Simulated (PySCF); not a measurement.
An unknown gives this computed stick spectrum. Theory: TDDFT PBE0/def2-SVPD, vertical, gas phase, core orbitals frozen in the response (PySCF 2.14.0, density-fitted response routines). Geometries: GFN2-xTB, one conformer each.

| state | ν̃ (cm⁻¹) | f | main configurations (H = HOMO, L = LUMO) |
| --- | --- | --- | --- |
| S1 | 51600 | 0.0003 | H-2→L (96%) |
| S2 | 53480 | 0.111 | H→L (90%) |
| S3 | 58210 | 0.010 | H-3→L (93%) |
| S4 | 59540 | 0.031 | H→L+1 (87%) |
| S5 | 61250 | 0.0097 | H-1→L (48%), H→L+2 (44%) |
| S6 | 62410 | 0.043 | H→L+2 (40%), H→L+3 (32%), H-1→L (16%) |
| S7 | 65110 | 0.0080 | H-2→L+1 (46%), H-2→L+3 (24%), H-2→L+2 (12%) |
| S8 | 66030 | 0.130 | H-1→L+1 (39%), H→L+3 (16%), H-1→L+2 (13%) |

Problem. Which candidate is it?
A. `Cc1cn([SiH2]S)cn1`
B. `[H]/N=C(/C#N)CCS[SiH3]`
C. `CCc1cn[nH]n1`

Solution. C. Its S1, at 6.40 eV, is the highest among the candidates; the nearest of the others has S1 at 5.44 eV. S1 is HOMO-2→LUMO (96%). Löwdin shares by element: HOMO carbon 44% or more, nitrogen 34% or more (atoms not listed hold the other 22%); LUMO nitrogen 71%, carbon 11% or more (atoms not listed hold the other 18%). At the same level the other candidates give, for their lowest levels:
- `Cc1cn([SiH2]S)cn1`: 5.44 eV (f 0.003); 5.69 eV (f 0.050); 5.91 eV (f 0.009); 6.09 eV (f 0.002); 6.13 eV (f 0.061); T1 4.25 eV; HOMO -6.68, LUMO -0.30 eV
- `[H]/N=C(/C#N)CCS[SiH3]`: 4.25 eV (f 0.002); 4.52 eV (f 0.001); 5.60 eV (f 0.010); 5.96 eV (f 0.002); 6.02 eV (f 0.002); T1 3.70 eV; HOMO -7.22, LUMO -2.14 eV

The values belong to the conformer `[CH3:1][CH2:2][c:3]1[cH:4][n:5][nH:6][n:7]1`: C1–C2–C3–C4 -84°.
Triplets come from the Tamm–Dancoff approximation.

Time and hardware: 3 timed runs behind this (TDDFT PBE0/def2-SVPD; inputs of 14 to 16 atoms) took 18 to 67 s of wall time each, on one thread of Arm Neoverse V1 or Arm Neoverse V2 (where recorded). Some hosts were shared, so the times are rough.
